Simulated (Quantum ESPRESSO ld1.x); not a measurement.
Values are calculated unless marked as measured or tabulated.
Species: Er36+. Configuration: [Ar] 3d10 4s1.5 4p2 4d0.5 (fractional occupations, a model configuration). Level of theory: scalar-relativistic Kohn-Sham, PBEsol, spin-unpolarised, spherical densities, point nucleus (ld1.x of Quantum ESPRESSO 7.5).

Unscreened Slater integrals over Kohn-Sham orbitals (cm^-1).

F0(4d,4d): 430460
F2(4d,4d): 219410
F4(4d,4d): 149840
F0(4d,4p): 428450
F2(4d,4p): 219560
G1(4d,4p): 272040
G3(4d,4p): 174900
F0(4d,4s): 433340
G2(4d,4s): 215470
F0(4d,3d): 550800
F2(4d,3d): 164340
F4(4d,3d): 83016
G0(4d,3d): 52730
G2(4d,3d): 67265
G4(4d,3d): 53087
F0(4d,3p): 536860
F2(4d,3p): 165220
G1(4d,3p): 39819
G3(4d,3p): 42356
F0(4p,4p): 427720
F2(4p,4p): 223030
F0(4p,4s): 432430
G1(4p,4s): 292460
F0(4p,3d): 541940
F2(4p,3d): 156300
G1(4p,3d): 50957
G3(4p,3d): 51502
F0(4p,3p): 532630
F2(4p,3p): 167100
G0(4p,3p): 45201
G2(4p,3p): 54598
F0(4s,4s): 437560
F0(4s,3d): 549480
G2(4s,3d): 51927
F0(4s,3p): 540060
G1(4s,3p): 54565
F0(3d,3d): 999040
F2(3d,3d): 509780
F4(3d,3d): 328130
F0(3d,3p): 933830
F2(3d,3p): 450000
G1(3d,3p): 493320
G3(3d,3p): 325420
F0(3p,3p): 895320
F2(3p,3p): 449690

Derived for the open shells (J is the average intra-shell exchange parameter used in DFT+U). 4p: J = F2/5 = 44610 cm^-1. 4d: Racah B = F2/49 - 5 F4/441 = 2779 cm^-1, C = 35 F4/441 = 11890 cm^-1, C/B = 4.28, F4/F2 = 0.683, J = (F2 + F4)/14 = 26380 cm^-1.

Time and hardware: the calculation behind this took 0.66 s of wall time on one thread (processor not recorded).
